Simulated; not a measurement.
The numbers below are computed, except where a source is named.
Question: U61+, configuration [Ar] 3d10 4s2 4p1. Code: a radial shooting solver on a logarithmic mesh with Libxc functionals. Model: scalar-relativistic Kohn-Sham, LDA (Slater exchange, VWN5 correlation), spin-polarised, spherical densities, finite nucleus; open shells are filled with parallel spins first (spin-orbit coupling, left out, can overturn this in heavy ions); Fermi nuclear charge, rms radius 5.8571 fm. Some entries of the table are withheld. Estimate them.

| orbital | occ. | eigenvalue (hartree) | r(max) (bohr) |
|---|---|---|---|
| 1s up | 1 | -4394.323 | 0.008138 |
| 1s down | 1 | -4394.262 | 0.008138 |
| 2s up | 1 | -931.2944 | 0.04830 |
| 2s down | 1 | -931.2571 | 0.04831 |
| 2p up | 3 | -797.6402 | 0.04122 |
| 2p down | 3 | -797.5906 | 0.04122 |
| 3s up | 1 | -329.2889 | 0.1355 |
| 3s down | 1 | -329.2318 | 0.1355 |
| 3p up | 3 | (1) | 0.1377 |
| 3p down | 3 | (2) | 0.1377 |
| 3d up | 5 | -260.4919 | 0.1119 |
| 3d down | 5 | -260.4345 | 0.1119 |
| 4s up | 1 | (3) | 0.2844 |
| 4s down | 1 | (4) | 0.2842 |
| 4p up | 1 | (5) | 0.2971 |
| 4p down | 0 | (6) | 0.2970 |

Answer: 
(1) 3p up eigenvalue (hartree): -291.7203
(2) 3p down eigenvalue (hartree): -291.6561
(3) 4s up eigenvalue (hartree): -162.6590
(4) 4s down eigenvalue (hartree): -162.3830
(5) 4p up eigenvalue (hartree): -148.4486
(6) 4p down eigenvalue (hartree): -148.1680

Cost: the calculation behind this took 0.17 s (wall time) on one thread (processor not recorded).
